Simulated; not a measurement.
Ionisation ladder of magnesium, from Mg I to Mg X. Each ion is in the ground configuration listed by NIST, and IE = E(next ion) - E(this ion). All-electron calculation, Dirac Kohn-Sham, PBEsol, spin-unpolarised, spherical densities, finite nucleus; open shells fill j = l - 1/2 first; Fermi nuclear charge, rms radius 3.057 fm. Program: a radial shooting solver on a logarithmic mesh with Libxc functionals.

species,configuration,"IE, Delta-SCF (eV)",<r> HOMO (bohr),"IE, NIST (eV)",kind,error (eV)
Mg I,[Ne] 3s2,7.921,3.15,7.646,exp.,+0.274
Mg II,[Ne] 3s1,14.816,2.80,15.035,exp.,-0.219
Mg III,[Ne],80.933,0.685,80.144,exp.,+0.789
Mg IV,[He] 2s2 2p5,111.95,0.642,109.27,semi-emp.,+2.7
Mg V,[He] 2s2 2p4,145.98,0.607,141.33,semi-emp.,+4.6
Mg VI,[He] 2s2 2p3,182.80,0.576,186.8,semi-emp.,-4.0
Mg VII,[He] 2s2 2p2,222.70,0.548,225.0,semi-emp.,-2.3
Mg VIII,[He] 2s2 2p1,264.49,0.524,265.92,semi-emp.,-1.4
Mg IX,[He] 2s2,327.96,0.572,327.99,semi-emp.,0.0
Mg X,[He] 2s1,364.67,0.559,367.49,theory,-2.8

Reference values: NIST Atomic Spectra Database (exp. = measured, semi-emp. = semi-empirical, theory = theoretical value adopted there). The ionisation energy per charge of the ion left behind rises most, in proportion, at Mg III ([Ne]), from 7.408 to 26.978 eV. Against the entries that are not theoretical the mean signed error is +0.6 % and the largest +3.6 %. Spin polarisation and multiplet splitting are left out, so open shells lie too high by an amount that depends on their filling.

Beside tabulated values, note that spin-unpolarised runs miss the spin-polarisation part of the exchange energy of open shells.

Run times: 11 timed runs behind this took 0.02 to 3.8 s of wall time each (median 0.04 s), on one thread (processor not recorded).
